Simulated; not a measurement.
Problem. Ts2+, 115 electrons, occupied as [Rn] 5f14 6d(3/2: 4, 5/2: 5) 7s2 7p(1/2: 2, 3/2: 2) (not the ground configuration). All-electron calculation, Dirac Kohn-Sham, relativistic LDA (MacDonald-Vosko exchange, VWN5 correlation), spin-unpolarised, spherical densities, finite nucleus; Fermi nuclear charge, rms radius 6.13 fm (estimated from 0.836 A^(1/3) + 0.57 fm). Program: a radial shooting solver on a logarithmic mesh with Libxc functionals. Some entries of the table are withheld. Estimate them.

orbital,occ.,eigenvalue (hartree),<r> (bohr)
1s1/2,2,-7869.891,0.009054
2s1/2,2,(1),0.03706
2p1/2,2,-1601.970,0.02827
2p3/2,4,-1097.682,0.04253
3s1/2,2,-444.5833,0.09895
3p1/2,2,(2),0.09086
3p3/2,4,(3),0.1163
3d3/2,4,-273.5577,0.09875
3d5/2,6,-253.6245,0.1055
4s1/2,2,(4),0.2123
4p1/2,2,-121.5382,0.2071
4p3/2,4,-85.86662,0.2529
4d3/2,4,-71.22427,0.2436
4d5/2,6,-65.72505,0.2553
4f5/2,6,-46.46540,0.2339
4f7/2,8,-44.81546,0.2394
5s1/2,2,-36.36735,0.4164
5p1/2,2,-32.06050,(5)
5p3/2,4,-21.45138,(6)
5d3/2,4,-15.12660,0.5313
5d5/2,6,-13.66644,0.5562
6s1/2,2,-8.20664,(7)
6p1/2,2,-6.53450,0.8690
5f5/2,6,-6.05442,0.6195
5f7/2,8,-5.71780,0.6338
6p3/2,4,-4.03742,1.078
6d3/2,4,-2.00933,(8)
6d5/2,5,-1.77023,(9)
7s1/2,2,-1.56113,1.828
7p1/2,2,-1.11126,2.069
7p3/2,2,-0.74819,2.666

Solution. 
(1) 2s1/2 eigenvalue (hartree): -1636.642
(2) 3p1/2 eigenvalue (hartree): -426.3586
(3) 3p3/2 eigenvalue (hartree): -303.2023
(4) 4s1/2 eigenvalue (hartree): -130.8173
(5) 5p1/2 <r> (bohr): 0.4205
(6) 5p3/2 <r> (bohr): 0.5082
(7) 6s1/2 <r> (bohr): 0.8270
(8) 6d3/2 <r> (bohr): 1.288
(9) 6d5/2 <r> (bohr): 1.367

The calculation behind this took 0.31 s of wall time on one thread (processor not recorded).
